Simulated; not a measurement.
The gradient vanishes at this geometry of FeH3, reached from a trigonal planar trihydride start. Two of the hydrogens bonded to each other on the way, so the structure is a side-on dihydrogen complex, HFe(H2).

```xyz
4

Fe    -0.1811    -0.3965     0.0023
H      0.8911     0.9538    -0.0020
H      0.1377     1.2979    -0.0087
H     -0.8475    -1.8553     0.0085
```
Charge 0, spin multiplicity 4.

Is this stationary point a minimum or a saddle point for PBE0/def2-TZVP, unrestricted? Give the evidence from the Hessian.

Minimum. Harmonic wavenumbers (cm⁻¹): 292, 447, 915, 1439, 1733, 3130. No other multiplicity that converged ends lower. At this point <S²> = 3.80.
